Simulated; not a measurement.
A set of 12 reactions (ligand exchange), with CCSD(T)/CBS values in kJ/mol:

```json
{"reaction": "`C[SiH2][Al]([F])[SiH3]` + `O[SiH](Br)O[SiH3]` → `[SiH3]O[SiH](Br)O[SiH3]` + `C[SiH2][AlH][F]`", "ΔE": "-97.5"}
{"reaction": "`BC(N)=O` + `[SiH3]N[SiH3]` → `BN([SiH3])[SiH3]` + `NC=O`", "ΔE": "-113.8"}
{"reaction": "`[F][ZnH]` + CH₃OH → `C[O][ZnH]` + H–F", "ΔE": "45.9"}
{"reaction": "`C=C[SiH2][AsH2]` + `[SH][GeH3]` → `C=C[SiH2][S][GeH3]` + `[AsH3]`", "ΔE": "-39.3"}
{"reaction": "`FC[SiH]([SiH3])S` + `F[SiH2]N[SiH3]` → `F[SiH2]N([SiH3])[SiH3]` + `FC[SiH2]S`", "ΔE": "-54.6"}
{"reaction": "`CCB(S)Br` + HCl → `CCB(Cl)Br` + H₂S", "ΔE": "-7.5"}
{"reaction": "`[SiH3][O][Sn][Cl]` + CH₃SH → `C[S][Sn][O][SiH3]` + HCl", "ΔE": "41.1"}
{"reaction": "`CCO[SiH2]N` + `N[SiH](O)O` → `N[SiH2]O[SiH](N)O` + `CCO`", "ΔE": "-18.4"}
{"reaction": "`C[SiH2]SS` + `OC(F)(F)F` → `C[SiH2]OC(F)(F)F` + `SS`", "ΔE": "-30.9"}
{"reaction": "`FB([SiH3])C[SiH3]` + H₂Se → `FB([SiH3])[SeH]` + `C[SiH3]`", "ΔE": "-56.7"}
{"reaction": "`BN[SiH]1CN1` + PH₃ → `P[SiH]1CN1` + `BN`", "ΔE": "32.3"}
{"reaction": "`[F][Sc]([Cl])[O][SiH3]` + CH₃OH → `C[O][Sc]([Cl])[O][SiH3]` + H–F", "ΔE": "31.1"}
```

Computed with an electronic-structure code on PBE0-D4/def2-TZVP structures; ΔE is electronic, products minus reactants. CBS: MP2 limit from def2 TZ/QZ plus the TZ coupled-cluster correction, frozen cores. This one scheme is used for every species. DFT in def2-TZVPP. B3LYP here is the variant with VWN-RPA as its local correlation; programs differ in this. def2 core potentials past Kr. For As, Br, Ge, Sc, Se, Sn outer-core shells are correlated without core-valence functions, which leaves a few kJ/mol of doubt a bond. Scalar relativity is left out up to krypton. One conformer a species, not always the lowest. Close contacts that the SMILES don't draw, and that count in the energies: O···B 1.68 Å in `BC(N)=O`.

Q: Give the mean, mean absolute and largest difference (level minus CCSD(T)/CBS, kJ/mol) for: PBE0-D4, B3LYP-D4, ωB97X-V, ωB97M-V, PBE, PBE0, B3LYP, HF/def2-TZVPP, SCS-MP2/def2-TZVPP, CCSD/def2-TZVPP, HF/def2-QZVPP, MP2/def2-QZVPP, MP2/CBS(def2), CCSD/CBS(def2). (Estimate.)

A: the program gave:
```json
{"level": "PBE0-D4", "mean": "4.5", "mean absolute": "7.1", "largest": "19.4"}
{"level": "B3LYP-D4", "mean": "0.8", "mean absolute": "2.6", "largest": "9.3"}
{"level": "ωB97X-V", "mean": "3.1", "mean absolute": "4.6", "largest": "15.4"}
{"level": "ωB97M-V", "mean": "2.0", "mean absolute": "4.4", "largest": "13.2"}
{"level": "PBE", "mean": "7.7", "mean absolute": "11.9", "largest": "32.6"}
{"level": "PBE0", "mean": "6.2", "mean absolute": "8.7", "largest": "22.7"}
{"level": "B3LYP", "mean": "3.9", "mean absolute": "6.6", "largest": "15.0"}
{"level": "HF/def2-TZVPP", "mean": "0.5", "mean absolute": "14.0", "largest": "-24.2"}
{"level": "SCS-MP2/def2-TZVPP", "mean": "-1.6", "mean absolute": "3.9", "largest": "-11.9"}
{"level": "CCSD/def2-TZVPP", "mean": "0.5", "mean absolute": "2.8", "largest": "5.8"}
{"level": "HF/def2-QZVPP", "mean": "0.4", "mean absolute": "15.2", "largest": "-27.3"}
{"level": "MP2/def2-QZVPP", "mean": "-2.2", "mean absolute": "3.1", "largest": "-9.5"}
{"level": "MP2/CBS(def2)", "mean": "-2.1", "mean absolute": "3.3", "largest": "-9.2"}
{"level": "CCSD/CBS(def2)", "mean": "0.5", "mean absolute": "2.5", "largest": "5.1"}
```

The largest T1 diagnostic in the set is 0.018, for `[F][ZnH]` (customary mark 0.02).

CCSD(T)/CBS is a level of theory with its own doubt, and the functionals carry their triple-zeta basis error, so these figures describe this set and don't rank the functionals.

Wall times of runs on species here (2 to 14 atoms): PBE0-D4/def2-TZVPP single point (45 runs), 0.15 to 13 s each on 2 to 4 threads, plus one NVIDIA H100 GPU for 6 of the runs; wB97X-V/def2-TZVPP single point (45 runs), 0.4 to 15 s each on 2 to 4 threads, plus one NVIDIA H100 GPU for 6 of the runs; wB97M-V/def2-TZVPP single point (45 runs), 0.55 to 21 s each on 2 to 4 threads, plus one NVIDIA H100 GPU for 6 of the runs; CCSD(T)/def2-TZVPP single point (43 runs), 0.25 s to 13 min each on 2 to 4 threads, plus one NVIDIA H100 GPU for 10 of the runs; MP2/def2-QZVPP single point (28 runs), 3.5 to 46 s each on 2 to 4 threads, plus one NVIDIA H100 GPU for 7 of the runs; PBE0-D4/def2-TZVP vibrational analysis (36 runs), 1.2 s to 3.9 min each on 2 to 4 threads, plus one NVIDIA H100 GPU for 4 of the runs. They ran on various AMD EPYC, Arm Neoverse and Intel Xeon processors (where recorded). Some hosts and some GPUs were shared, and the program was a development build.
